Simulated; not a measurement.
Consider the formal exchange of groups at the Al–N bond: `[NH2][AlH2]` + `B[SiH2]OC` → `CO[SiH2][BH][AlH2]` + NH₃.

Gas-phase electronic energies from the program, PBE0-D4/def2-TZVP geometries. CCSD(T)/CBS adds triple-zeta CCSD(T) − MP2 to the extrapolated MP2 energy (def2 sets, frozen cores). This one scheme is used for every species. Functionals use def2-TZVPP. B3LYP here is the variant with VWN-RPA as its local correlation; programs differ in this. Each species was taken in one conformer, which may not be the lowest.

`[NH2][AlH2]`:

Z-matrix (Å, degrees):
```
N
Al 1 1.766
H 1 1.007 2 124.9
H 1 1.007 2 124.9 3 180.0
H 2 1.583 1 117.9 3 -180.0
H 2 1.583 1 117.9 3 0.0
```

`B[SiH2]OC`:

Z-matrix (Å, degrees):
```
Si
O 1 1.649
B 1 1.999 2 111.2
H 1 1.498 2 110.0 3 121.8
H 1 1.498 2 109.9 3 -121.9
C 2 1.407 1 122.1 3 179.9
H 3 1.195 1 123.5 2 0.3
H 3 1.197 1 118.8 2 -179.8
H 6 1.097 2 111.5 1 61.2
H 6 1.097 2 111.5 1 -60.2
H 6 1.091 2 108.4 1 -179.5
```

`CO[SiH2][BH][AlH2]`:

Z-matrix (Å, degrees):
```
C
O 1 1.407
H 1 1.097 2 111.7
H 1 1.091 2 108.3 3 119.4
H 1 1.097 2 111.4 3 -121.4
Si 2 1.649 1 122.3 3 55.6
B 6 1.998 2 117.8 1 -57.0
H 6 1.487 2 104.7 1 177.3
H 6 1.503 2 110.3 1 61.2
Al 7 2.109 6 123.3 2 -166.9
H 7 1.203 6 118.4 2 16.0
H 10 1.592 7 121.3 6 -86.2
H 10 1.593 7 120.0 6 93.5
```

NH₃:

```xyz
4

N    -0.114    0.220   -0.134
H    -0.110   -0.611   -0.712
H     0.846    0.399    0.135
H    -0.622   -0.008    0.712
```

```csv
level,ΔE (kJ/mol),difference from CCSD(T)/CBS
PBE-D4,97.0,-16.7
r2SCAN-D4,110.9,-2.8
PBE0-D4,101.5,-12.2
B3LYP-D4,115.1,1.4
ωB97X-V,114.5,0.8
ωB97M-V,117.2,3.5
B2PLYP,121.8,8.1
PBE,99.5,-14.2
r2SCAN,111.7,-2.0
PBE0,103.9,-9.8
B3LYP,118.9,5.2
HF/def2-TZVPP,129.1,15.4
MP2/def2-TZVPP,123.7,10.0
SCS-MP2/def2-TZVPP,125.1,11.4
CCSD/def2-TZVPP,116.0,2.3
CCSD(T)/def2-TZVPP,114.0,0.3
HF/def2-QZVPP,130.0,16.3
MP2/def2-QZVPP,123.8,10.1
SCS-MP2/def2-QZVPP,125.3,11.6
HF/CBS(def2),130.1,16.4
MP2/CBS(def2),123.4,9.7
CCSD/CBS(def2),115.7,2.0
CCSD(T)/CBS,113.7,0
```

Largest T1 diagnostic among the species: 0.013.

In def2-TZVPP, CCSD(T) changes the Hartree–Fock value by −15.1 kJ/mol (the triples alone add −2.0 kJ/mol) and MP2 changes it by −5.4 kJ/mol. The D4 term adds −3.8 kJ/mol with B3LYP and −2.4 kJ/mol with PBE0; it sums over pairs of atoms, weighted by their polarisabilities, and B3LYP, whose exchange is more repulsive, gets the larger term. From PBE to PBE0 (25 % exact exchange), in def2-TZVPP and without D4, ΔE moves by +4.4 kJ/mol.

CCSD(T)/CBS has its own doubt, a few kJ/mol and more with outer-core shells, so smaller differences from it don't rank the levels.

Wall times of runs on species here (4 to 13 atoms): PBE0-D4/def2-TZVPP single point (4 runs), 0.46 to 3.7 s each on 2 to 4 threads; B3LYP-D4/def2-TZVPP single point (4 runs), 0.83 to 6 s each on 2 to 4 threads; B97M-V/def2-TZVPP single point (3 runs), 1.2 to 11 s each on 2 threads; PBE0-D4/def2-TZVP relaxation (4 runs), 2.4 to 68 s each on 2 to 4 threads; CCSD(T)/def2-QZVPP single point (2 runs), 10 to 77 s each on 2 threads; CCSD(T)/def2-TZVPP single point (4 runs), 1.6 s to 5.8 min each on 2 to 4 threads. They ran on various AMD EPYC and Arm Neoverse processors (where recorded). Some hosts were shared, so the times are rough. The program was a development build.
